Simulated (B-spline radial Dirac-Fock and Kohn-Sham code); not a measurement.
# Compton profile of Lr⁵³⁺

System: lawrencium as Lr⁵³⁺, configuration [Kr] 4d10 4f4.

Calculated with an atomic code on a B-spline grid, using the impulse approximation on Dirac-Fock orbitals of the configuration average with a finite nucleus. pz is in atomic units of momentum; subshell profiles are per electron, for a selection of subshells; open shells are spread over both j values by their weights.

| pz | J total | J 4p1/2 | J 4d3/2 | J 4d5/2 | J 4f7/2 |
| --- | --- | --- | --- | --- | --- |
| 0 | 1.747 | 0.0554 | 0.0445 | 0.0457 | 0.0341 |
| 0.8 | 1.741 | 0.0554 | 0.0445 | 0.0457 | 0.0341 |
| 1 | 1.738 | 0.0554 | 0.0445 | 0.0457 | 0.0341 |
| 1.2 | 1.734 | 0.0553 | 0.0445 | 0.0457 | 0.0341 |
| 1.4 | 1.729 | 0.0553 | 0.0445 | 0.0457 | 0.0341 |
| 1.6 | 1.724 | 0.0552 | 0.0445 | 0.0457 | 0.0341 |
| 1.8 | 1.717 | 0.0551 | 0.0445 | 0.0457 | 0.0341 |
| 2 | 1.710 | 0.0550 | 0.0445 | 0.0457 | 0.0341 |
| 2.5 | 1.689 | 0.0545 | 0.0444 | 0.0457 | 0.0341 |
| 3 | 1.662 | 0.0536 | 0.0444 | 0.0456 | 0.0341 |
| 4 | 1.592 | 0.0505 | 0.0439 | 0.0450 | 0.0340 |
| 5 | 1.500 | 0.0454 | 0.0427 | 0.0436 | 0.0339 |
| 7 | 1.268 | 0.0312 | 0.0368 | 0.0369 | 0.0329 |
| 10 | 0.9049 | 0.0124 | 0.0214 | 0.0205 | 0.0276 |
| 15 | 0.5207 | 0.00469 | 0.00468 | 0.00428 | 0.0138 |
| 20 | 0.3330 | 0.00409 | 0.00241 | 0.00256 | 0.00506 |
| 30 | 0.1506 | 0.000849 | 0.00170 | 0.00164 | 0.000557 |
| 40 | 0.07569 | 0.000275 | 0.000639 | 0.000553 | 7.00e-05 |
| 60 | 0.02558 | 0.000213 | 7.27e-05 | 5.30e-05 | 2.16e-06 |
| 100 | 0.006472 | 4.63e-05 | 2.25e-06 | 1.20e-06 | < 1e-6 |

J(0) = 1.747. The 4d5/2 subshell gives the largest part, 16 %.

Mean momentum ⟨p⟩ by subshell (a.u.): 1s1/2 142, 2s1/2 50.0, 2p1/2 64.2, 2p3/2 47.3, 3s1/2 24.3, 3p1/2 28.8, 3p3/2 23.9, 3d3/2 28.6, 3d5/2 27.3, 4s1/2 14.0, 4p1/2 15.7, 4p3/2 13.9, 4d3/2 15.7, 4d5/2 15.2, 4f5/2 17.0, 4f7/2 16.8.
